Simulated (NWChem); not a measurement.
```
           SMILES  formula  geometry optimised at
-  --------------  -------  ---------------------
A  [NH2][GaH][OH]   GaNH4O          PBE0/def2-SVP
B        [Te](S)S   H2TeS2          PBE0/def2-SVP
C  [Mg]([SH])[SH]   MgH2S2          PBE0/def2-SVP
D             NBO    BNH4O          PBE0/def2-SVP
```

Question: Rank by static isotropic polarisability, lowest first, as NWChem gives it at B3LYP/def2-SVPD; def2 core potentials past Kr. Flexible species stand in one conformer each, which need not be the lowest.

Answer: D (29.9 bohr³), A (42.5 bohr³), C (73.8 bohr³), B (89.7 bohr³)
